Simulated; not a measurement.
Reactions of `FCCl`.

Program: an electronic-structure code. Geometries: PBE0-D4/def2-TZVP. ΔE: electronic, gas phase. CBS: MP2 limit from def2 TZ/QZ plus the TZ coupled-cluster correction, frozen cores. Small cases extrapolate CCSD(T) itself. Functionals use def2-TZVPP. Open shells (•) are unrestricted, without spin–orbit coupling. Spin–orbit coupling would lower the free atoms: a little for C, Cl, F. Elements past krypton have def2 core potentials. Bonds to Sb are less sure, by a few kJ/mol each and by 10 to 20 or more in all where they break to atoms, as the def2 sets lack core-valence functions. One conformer a species, not always the lowest.

```tsv
reaction	CCSD(T)/CBS(def2) (kJ/mol)
`FCCl` + `N=CF` → `N=C(F)CCl` + H–F	?
`FCCl` → `[CH2]F`• + Cl•	371
`FCCl` → `[CH]F` + HCl	345
`FCCl` + `C#C[SiH2]F` → `C#C[SiH](F)CF` + HCl	?
`FCCl` + `[CH2]1[NH][AlH]1` → `FC[N]1[CH2][AlH]1` + HCl	-41
`FCCl` → C• + Cl• + F• + 2 H•	1682
`FCCl` + `[SiH3][SbH2]` → `ClC[SiH2][SbH2]` + H–F	-81
```

Question: Fill in the missing values. (An estimate is asked.)

Answer: The calculation gave: `FCCl` + `N=CF` → `N=C(F)CCl` + H–F: -67.9 kJ/mol; `FCCl` + `C#C[SiH2]F` → `C#C[SiH](F)CF` + HCl: -39.5 kJ/mol.

Largest T1 diagnostic: 0.018, for `[CH]F`.

Extrapolated directly: `FCCl` → `[CH2]F`• + Cl•; `FCCl` → `[CH]F` + HCl; `FCCl` → C• + Cl• + F• + 2 H•.

Wall-clock times of runs on species here (2 to 10 atoms): PBE0-D4/def2-TZVPP single point (13 runs), 0.15 to 4.2 s each; PBE0-D4/def2-TZVP vibrational analysis (11 runs), 1.2 s to 4.4 min each. They ran on 2 to 4 threads of Arm Neoverse V1 or Arm Neoverse V2 (where recorded). Some hosts were shared with other jobs. The program was a development build.
